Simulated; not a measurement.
C2H7GeNSi can be A, `[SiH3]N=C=[CH][GeH3]`, or B, `N=C=C[SiH2][GeH3]`.

Gas-phase electronic energies from the program, PBE0-D4/def2-TZVP geometries. CBS: MP2 limit from def2 TZ/QZ plus the TZ coupled-cluster correction, frozen cores. Functionals use def2-TZVPP. B3LYP here is the variant with VWN-RPA as its local correlation; programs differ in this. For Ge outer-core shells are correlated without core-valence functions, which leaves a few kJ/mol of doubt a bond. Scalar relativity is left out up to krypton. Each species was taken in one conformer, which may not be the lowest.

Question: Which isomer does CCSD(T)/CBS put lower? Give the gap. (Estimate.)

Answer: the program gave: A, by 7.3 kcal/mol.

Question: Give E(B) − E(A) in kcal/mol with B2PLYP, PBE0-D4, ωB97M-V, B3LYP-D4, CCSD/def2-TZVPP, B3LYP, r2SCAN-D4. (Estimate.)

Answer: Computed: B2PLYP 8.5, PBE0-D4 4.3, ωB97M-V 7.0, B3LYP-D4 7.1, CCSD/def2-TZVPP 8.3, B3LYP 7.2, r2SCAN-D4 5.4. None reverses the order clearly.

Largest T1 diagnostic: 0.014.

In def2-TZVPP, CCSD(T) changes the Hartree–Fock value by −4.9 kcal/mol (the triples alone add −0.4 kcal/mol) and MP2 changes it by −2.7 kcal/mol. From PBE to PBE0 (25 % exact exchange), in def2-TZVPP and without D4, E(B) − E(A) moves by +1.6 kcal/mol.

Wall times of runs on species here (12 atoms): PBE0-D4/def2-TZVPP single point (2 runs), 4.2 to 4.9 s each; CCSD(T)/def2-TZVPP single point (2 runs), 6.1 to 6.9 min each. They ran on 4 threads of Arm Neoverse V1 or Arm Neoverse V2. The hosts were shared, so the times are rough. The program was a development build.
